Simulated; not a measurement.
PBE against PBE0 for C2H8OSi2 (SMILES [SiH3][SiH]1COC1), multiplicity 1. Each level is taken at its own relaxed geometries (where no basis is named, def2-TZVP; DFT functionals carry a dispersion term only where D3 is named).

The structure compared is the lowest at PBE0 among those that both levels reach and that pass the checks made (modes over 15 cm⁻¹, clear bonding, no singlet with degenerate open orbitals and, where defined, T1 under 0.022 for singlets or 0.03 for open shells and <S²> within 0.1 of the pure value). Its geometry at PBE0:

```xyz
13

Si     2.1669     0.1858    -0.2389
Si    -0.0904    -0.2979    -0.6367
C     -1.0896    -1.0411     0.8012
O     -1.7072     0.2371     1.0430
C     -1.3675     1.0140    -0.1208
H      2.6857     1.1287    -1.2675
H      2.3254     0.8091     1.1025
H      2.9815    -1.0592    -0.2859
H     -0.2437    -0.9229    -1.9834
H     -1.8330    -1.7940     0.5126
H     -0.5706    -1.3898     1.6971
H     -2.2269     1.1186    -0.7942
H     -1.0305     2.0114     0.1711
```
Charge 0, spin multiplicity 1.

```json
[
 {"quantity": "mean C–H bond (Å)", "PBE": "1.103", "PBE0": "1.095", "PBE − PBE0": "+0.008"},
 {"quantity": "mean C–Si bond (Å)", "PBE": "1.915", "PBE0": "1.902", "PBE − PBE0": "+0.013"},
 {"quantity": "mean O–C bond (Å)", "PBE": "1.459", "PBE0": "1.440", "PBE − PBE0": "+0.019"},
 {"quantity": "mean Si–H bond (Å)", "PBE": "1.499", "PBE0": "1.489", "PBE − PBE0": "+0.010"},
 {"quantity": "mean Si–Si bond (Å)", "PBE": "2.351", "PBE0": "2.343", "PBE − PBE0": "+0.008"},
 {"quantity": "highest mode (cm⁻¹)", "PBE": "3012", "PBE0": "3099", "PBE − PBE0": "-87"},
 {"quantity": "harmonic zero-point energy (kcal/mol)", "PBE": "55.73", "PBE0": "57.75", "PBE − PBE0": "-2.03"}
]
```

The ab initio and DFT runs are restricted. Only some starts were tried; other isomers or loose complexes may lie lower. Modes are matched by rank, not by symmetry. 

PBE0 is itself an approximate functional, so these are differences between two approximations. Differences are taken before rounding.
Bonds are judged by distance (1.2 times the sum of covalent radii, 1.32 for bridging hydrogen, 1.5 where pieces are held stiffly; atoms across a flat four-ring of two O, N, S or halogen bridges, and doubly bridged s-block atoms, are not joined).
